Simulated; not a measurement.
Reactions of `N=C[SiH2][SeH]`.

Computed with an electronic-structure code on PBE0-D4/def2-TZVP structures; ΔE is electronic, products minus reactants. CBS: MP2 limit from def2 TZ/QZ plus the TZ coupled-cluster correction, frozen cores. This one scheme is used for every species. For Se outer-core shells are correlated without core-valence functions, which leaves a few kJ/mol of doubt a bond. Scalar relativity is left out up to krypton. Each species was taken in one conformer, which may not be the lowest.

Problem. Order these by ΔE at CCSD(T)/CBS, lowest first. (Estimate.)
A. `N=C[SiH2][SeH]` + H₂S → `S[SiH2][SeH]` + `C=N`
B. `N=C[SiH2][SeH]` + H₂O → `O[SiH2][SeH]` + `C=N`
C. `N=C[SiH2][SeH]` + `C=N` → `C=NC=N` + `[SiH3][SeH]`
D. `N=C[SiH2][SeH]` + H₂S → `N=CS` + `[SiH3][SeH]`
E. `N=C[SiH2][SeH]` + `[NH]1[AlH][SiH2]1` → `[SeH][SiH]1[NH][AlH]1` + `N=C[SiH3]`

Solution. B (-1.03 eV), A (-0.69 eV), E (-0.12 eV), C (+0.02 eV), D (+0.13 eV).

Largest T1 diagnostic: 0.015, for `[NH]1[AlH][SiH2]1`.

Wall-clock times of runs on species here: PBE0-D4/def2-TZVP vibrational analysis (10 runs), 0.8 s to 1.9 min each. They ran on 2 to 4 threads of Arm Neoverse V1 or Arm Neoverse V2 (where recorded). Some shared hosts; development build.
